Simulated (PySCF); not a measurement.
A survey of 17O NMR shifts

- geometry: GFN2-xTB
- σ from GIAO-PBE0/pcSseg-1
- code: PySCF 2.14.0 with density-fitted response routines
- fast rotation and ring inversion assumed for equivalent nuclei, non-relativistic, one computed conformer, gas phase

Shieldings were converted by a linear fit to measured shifts: 17O (scatter 10.7 ppm rms, 12.2 ppm with the 3 outliers that the fit left out vs liquid water, solution or neat liquid). A few per cent of atoms miss by over 2 rms, more outside the fitted compound classes.

Problem. Give the 17O shifts of `OC[C@@H]1OCC12COC2`, `CO[C@@H](C)CC(=O)C=O`.

Solution. 
```csv
compound,environment,δ (ppm)
[OH:1][CH2:2][C@@H:3]1[O:4][CH2:5][C:6]12[CH2:7][O:8][CH2:9]2,O4: ether oxygen,-20.8
[OH:1][CH2:2][C@@H:3]1[O:4][CH2:5][C:6]12[CH2:7][O:8][CH2:9]2,O1: alcohol oxygen,-24.7
[OH:1][CH2:2][C@@H:3]1[O:4][CH2:5][C:6]12[CH2:7][O:8][CH2:9]2,O8: ether oxygen,-38.6
[CH3:1][O:2][C@@H:3]([CH3:4])[CH2:5][C:6](=[O:7])[CH:8]=[O:9],O9: aldehyde oxygen,608.6
[CH3:1][O:2][C@@H:3]([CH3:4])[CH2:5][C:6](=[O:7])[CH:8]=[O:9],O7: ketone oxygen,578.6
[CH3:1][O:2][C@@H:3]([CH3:4])[CH2:5][C:6](=[O:7])[CH:8]=[O:9],O2: ether oxygen,1.2
```

Problem. Order these by 17O shift, lowest first.
A. O=C=N[SiH]1CC=CC1
B. C=C/C=C/S(C)(=O)=O
C. C/C=C\[Si@@H](C#N)C=O
D. O=C/C([SiH3])=C\[Si](F)(F)F
E. [SiH3]C[C@@H]1C[SiH2]O[Si@@H]1Cl
F. [SiH3]/C=C/c1ncco1

Solution. E (31.3 ppm, oxygen bonded to 2 Si, in a 5-membered ring), A (88.3 ppm, carbonyl oxygen), B (147.0 ppm, S=O oxygen), F (253.0 ppm, aromatic ring oxygen), D (494.0 ppm, aldehyde oxygen), C (818.1 ppm, carbonyl oxygen).

Time and hardware: 8 timed runs behind this (PBE0/pcSseg-1 NMR shielding; inputs of 14 to 19 atoms) took 23 s to 1.8 min of wall time each (median 46 s), on one thread of various Arm Neoverse and Intel Xeon processors (where recorded). Some hosts were shared with other jobs, which can slow a run.
